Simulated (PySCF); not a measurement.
**Spin states and ions at one geometry of Pb(CH3)2Cl2**

PySCF 2.14.0, RKS B3LYP, Pb def2-SVP with ECP60, C def2-SVP, H def2-SVP, Cl def2-SVP; non-relativistic Hamiltonian with scalar-relativistic core potentials where named; density fitting; no spin-orbit coupling; singlets restricted, open shells unrestricted. The geometry is relaxed for charge 0, singlet, vacuum:

```xyz
11

Pb    0.0000    0.0000    0.2663
C     1.5254    1.4472    1.0541
H     1.3171    2.3872    0.5279
H     1.4220    1.5525    2.1412
H     2.4965    1.0249    0.7672
C    -1.5254   -1.4472    1.0541
H    -1.3171   -2.3872    0.5279
H    -1.4220   -1.5525    2.1412
H    -2.4965   -1.0249    0.7672
Cl    1.3994   -1.4282   -1.2067
Cl   -1.3994    1.4282   -1.2067
```

Energies count from the relaxed state; an electron taken off or put on is at rest in vacuum. Charges and spins are Mulliken's.

Problem. Order these states by energy, lowest first.
A. charge -1, doublet, vacuum
B. charge +1, doublet, vacuum
C. charge 0, triplet, vacuum
D. charge 0, singlet, vacuum

Solution. A (-0.31 eV), D (0.00 eV), C (3.77 eV), B (9.64 eV).

Problem. How do charge and spin on the first atom follow?

Solution. 
```tsv
state	spin squared	charge on Pb1 (e)	spin on Pb1 (e)	dipole about the centre of mass (D)
charge 0, singlet, vacuum	0.00	0.63	0.00	4.92
charge 0, triplet, vacuum	2.01	0.52	0.25	4.35
charge +1, doublet, vacuum	0.76	0.70	-0.02	4.14
charge -1, doublet, vacuum	0.76	0.48	0.21	3.56
```

With an electron taken off (doublet) the charges change, summed by element, by Pb +0.07 e, C +0.10 e, H +0.33 e, Cl +0.50 e. The vertical ionisation energy is 9.64 eV, against −ε(HOMO) = 7.60 eV of the relaxed state. The level lies 2.0 eV too high, as is usual for semilocal functionals and global hybrids, which keep a self-interaction error.

With an electron put on (doublet) the charges change, summed by element, by Pb -0.15 e, C -0.05 e, H -0.51 e, Cl -0.29 e. The vertical electron affinity is 0.31 eV, against −ε(LUMO) = 2.26 eV of the relaxed state. The basis has no diffuse functions, which an added electron needs. The added electron's level lies above zero.

Open shells may have lower solutions than those found.

Timing: 5 timed runs behind this (inputs of 11 atoms) took 4.8 s to 2.7 min of wall time each (median 6.5 s), on 2 threads of AMD EPYC 7B13 (Zen 3). The hosts were shared with other jobs.
